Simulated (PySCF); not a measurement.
## Np⁵¹⁺: ionisation energy

Np⁵¹⁺ [Kr] 4d6 (5D) → Np⁵²⁺ [Kr] 4d5 (6S), as a difference of total energies. Computed with PySCF 2.14 in an uncontracted even-tempered set (18 s from 6.9 bohr⁻², ratio 2.5; 14 p from 9 bohr⁻², ratio 2.5; 8 d from 9 bohr⁻², ratio 2.5; 4 f from 40 bohr⁻², ratio 2.7; 3 g from 60 bohr⁻², ratio 2.7), with the spin-free X2C one-electron Hamiltonian (Gaussian nucleus). The calculations carry no spin-orbit coupling.

| method | ionisation energy (eV) |
| --- | --- |
| UHF | 2983.2 |
| MN15 | 2990.7 |
| BHandHLYP | 2985.8 |

Spin-orbit coupling is strong in these open shells (close to jj coupling). The scalar numbers leave it out and a first-order estimate fails, so it can dominate the gap to the real levels.

Breit and QED terms and the two-electron picture change are absent.

For comparison: 2969 ± 4 eV (theoretical estimate listed by NIST; NIST Atomic Spectra Database, ionization energies).
